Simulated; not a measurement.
`N=[C]([SiH3])[InH2]` + NH₃ → `N=[C](N)[InH2]` + SiH₄  (substitution at a C–Si bond)

Program: an electronic-structure code. Geometries: PBE0-D4/def2-TZVP. ΔE: electronic, gas phase. CBS: MP2 limit from def2 TZ/QZ plus the TZ coupled-cluster correction, frozen cores. This one scheme is used for every species. DFT in def2-TZVPP. B3LYP here is the variant with VWN-RPA as its local correlation; programs differ in this. HSE06 is defined as in plane-wave codes. def2 core potentials past Kr. For In outer-core shells are correlated without core-valence functions, which leaves a few kJ/mol of doubt a bond. One conformer a species, not always the lowest.

`N=[C]([SiH3])[InH2]`:

Z-matrix (Å, degrees):
```
Si
C 1 1.886
H 1 1.490 2 107.7
H 1 1.490 2 107.7 3 -115.5
H 1 1.485 2 113.1 3 122.3
In 2 2.209 1 121.8 3 57.8
N 2 1.274 1 118.6 3 -122.2
H 6 1.737 2 108.2 1 180.0
H 6 1.722 2 127.7 1 0.0
H 7 1.026 2 113.0 1 -180.0
```

NH₃:

Z-matrix (Å, degrees):
```
N
H 1 1.013
H 1 1.013 2 107.1
H 1 1.013 2 107.1 3 -114.5
```

`N=[C](N)[InH2]`:

```xyz
9

N     0.263    1.724    0.138
C     0.149    0.462    0.301
N     0.467   -0.080    1.515
In   -0.619   -0.887   -1.238
H    -0.056    2.018   -0.779
H     0.937    0.526    2.174
H     0.660   -1.062    1.588
H    -0.586   -2.605   -1.049
H    -1.215   -0.097   -2.651
```

SiH₄:

Cartesian coordinates in Å:
```
Si 0.000 0.000 0.000
H 0.793 -0.393 1.192
H -0.735 1.257 0.287
H -0.969 -1.076 -0.327
H 0.911 0.212 -1.153
```

(1) Is it downhill or uphill in electronic energy at CCSD(T)/CBS, and by how much? (Best estimate.)

(2) What do these levels give: revPBE-D4, HSE06-D4, BHLYP-D4, PBE-QIDH, r2SCAN, B3LYP, CAM-B3LYP, CCSD(T)/def2-SVP, SCS-MP2/def2-TZVPP, HF/CBS(def2), MP2/CBS(def2), CCSD/CBS(def2)? (An estimate is asked.)

Largest T1 diagnostic among the species: 0.015.

Results:

(1) The calculation gave: Downhill: ΔE = -9.6 kJ/mol.

(2) The calculation gave: revPBE-D4 -21.8, HSE06-D4 -23.1, BHLYP-D4 -20.3, PBE-QIDH -22.3, r2SCAN -26.0, B3LYP -24.3, CAM-B3LYP -28.9, CCSD(T)/def2-SVP -28.8, SCS-MP2/def2-TZVPP -14.3, HF/CBS(def2) -25.5, MP2/CBS(def2) -12.4, CCSD/CBS(def2) -10.5 kJ/mol.

The D4 term adds +3.9 kJ/mol with B3LYP and +2.3 kJ/mol with PBE0; it sums over pairs of atoms, weighted by their polarisabilities, and B3LYP, whose exchange is more repulsive, gets the larger term. Leaving LDA and LC-ωPBE aside and taking each functional with its dispersion term where it has one, the values, not all of them listed here, spread over 7.0 kJ/mol, from CAM-B3LYP-D4 to BLYP-D4. LDA lies −14.7 kJ/mol from PBE without D4.

Wall-clock times of runs on species here (4 to 10 atoms): BLYP-D4/def2-TZVPP single point (4 runs), 0.46 to 3.2 s each; revPBE-D4/def2-TZVPP single point (4 runs), 0.56 to 2.7 s each; LC-wPBE/def2-TZVPP single point (3 runs), 0.75 to 3.6 s each; CCSD(T)/def2-SVP single point (4 runs), 0.15 to 7.5 s each; PBE0-D4/def2-TZVP relaxation (4 runs), 2 to 97 s each; PBE0-D4/def2-TZVP vibrational analysis (4 runs), 7.5 s to 3 min each. They ran on 2 to 4 threads of various AMD EPYC and Arm Neoverse processors (where recorded). Some hosts were shared with other jobs. The program was a development build.
